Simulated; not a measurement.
Values are calculated unless marked as measured or tabulated.
Mo4+, 38 electrons, occupied as [Ar] 3d10 4s1.5 4p6 4d2 5p0.5 (fractional occupations, a model configuration). Level of theory: scalar-relativistic Kohn-Sham, SCAN, spin-unpolarised, spherical densities, finite nucleus; meta-GGA in the generalised Kohn-Sham scheme; Fermi nuclear charge, rms radius 4.4091 fm (a radial shooting solver on a logarithmic mesh with Libxc functionals).

Normalised radial functions P(r) = r R(r), r in bohr:

| r | 3p |
|---|---|
| 0.00511 | 0.0236 |
| 0.006815 | 0.0395 |
| 0.009163 | 0.0662 |
| 0.01222 | 0.1080 |
| 0.01643 | 0.1752 |
| 0.02191 | 0.2728 |
| 0.02946 | 0.4130 |
| 0.0393 | 0.5857 |
| 0.05241 | 0.7703 |
| 0.07047 | 0.9084 |
| 0.09398 | 0.8885 |
| 0.1264 | 0.5865 |
| 0.1685 | -0.0299 |
| 0.2248 | -0.8298 |
| 0.3022 | -1.4989 |
| 0.4031 | -1.6557 |
| 0.5419 | -1.2670 |
| 0.7228 | -0.6776 |
| 0.964 | -0.2400 |
| 1.296 | -0.0504 |
| 1.729 | -0.0057 |
| 2.324 | -0.0003 |
| 3.1 | 0.0000 |
| 4.168 | 0.0000 |
| 5.559 | 0.0000 |
| 7.414 | 0.0000 |
| 9.968 | 0.0000 |

3p: eigenvalue -439.94 eV, 1 radial node at r = 0.167 bohr, <r> = 0.430 bohr, 90 % of the charge inside 0.649 bohr.

Empty levels of this run are not shown, since the potential may be unsettled where no density lies.

Cost: the run behind this took 0.11 s of wall time on one thread of Arm Neoverse V2. The host was shared, so the time is rough.
